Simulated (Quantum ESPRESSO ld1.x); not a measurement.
Input file for ld1.x (Quantum ESPRESSO 7.5):

```
 &input
    atom='Zn',
    iswitch=1,
    rel=2,
    dft='BLYP',
    config='[Ar] 3d10 4s1',
    cau_fact=685.18,
    rel_dist='average',
    verbosity='high',
    lsmall=.true.,
    prefix='ld1',
    max_out_wfc=37,
    file_charge='ld1.rho',
 /
```

It prints (banner and zero overlaps left out):

```
     Program LD1 v.7.5 starts

     --------------------------- All-electron run ----------------------------

     dirac relativistic calculation

     atomic number is 30.00
     dft =BLYP   lsd =0 sic =0 latt =0  beta=0.20 tr2=1.0E-14
     Exchange-correlation= BLYP
                           (   1   3   1   3   0   0   0)
     mesh =2001 r(mesh) =  99.36527 a.u. xmin = -8.00 dx = 0.00800
     1 Ry =  13.60569312 eV, c = 685.18000000

     n l j   nl                  e(Ry)          e(Ha)          e(eV)
     Spin orbit split results
     1 0 0.5 1S 1( 2.00)    -692.508722091    -346.254361046  -9422.0611578
     2 0 0.5 2S 1( 2.00)     -83.996774455     -41.998387228  -1142.8343366
     2 1 0.5 2P 1( 2.00)     -74.131506423     -37.065753211  -1008.6105271
     2 1 1.5 2P 1( 4.00)     -74.063080105     -37.031540052  -1007.6795396
     3 0 0.5 3S 1( 2.00)      -9.888030357      -4.944015179   -134.5335066
     3 1 0.5 3P 1( 2.00)      -6.757438271      -3.378719136    -91.9396314
     3 1 1.5 3P 1( 4.00)      -6.748707011      -3.374353505    -91.8208366
     3 2 1.5 3D 1( 4.00)      -1.473354927      -0.736677464    -20.0460150
     3 2 2.5 3D 1( 6.00)      -1.472285922      -0.736142961    -20.0314704
     4 0 0.5 4S 1( 1.00)      -1.017753711      -0.508876856    -13.8472447
     Averaged results
     1 0     1S 1( 2.00)    -692.508722091    -346.254361046  -9422.0611578
     2 0     2S 1( 2.00)     -83.996774455     -41.998387228  -1142.8343366
     2 1     2P 1( 6.00)     -74.085888877     -37.042944439  -1007.9898688
     3 0     3S 1( 2.00)      -9.888030357      -4.944015179   -134.5335066
     3 1     3P 1( 6.00)      -6.751617431      -3.375808715    -91.8604348
     3 2     3D 1(10.00)      -1.472713524      -0.736356762    -20.0372883
     4 0     4S 1( 1.00)      -1.017753711      -0.508876856    -13.8472447

     final scf error:  4.6E-15 reached in  26 iterations

     Etot =   -3559.708005 Ry,   -1779.854003 Ha,  -48432.294725 eV

     Ekin =    3560.062337 Ry,    1780.031168 Ha,   48437.115651 eV
     Encl =   -8505.932540 Ry,   -4252.966270 Ha, -115729.107869 eV
     Eh   =    1528.162657 Ry,     764.081328 Ha,   20791.712148 eV
     Exc  =    -142.000458 Ry,     -71.000229 Ha,   -1932.014656 eV
```

Run on one thread of a shared host, so times are rough (Intel(R) Xeon(R) Processor @ 2.60GHz): 0.57 s of CPU time, 0.72 s wall, 26 iterations on 2001 mesh points.
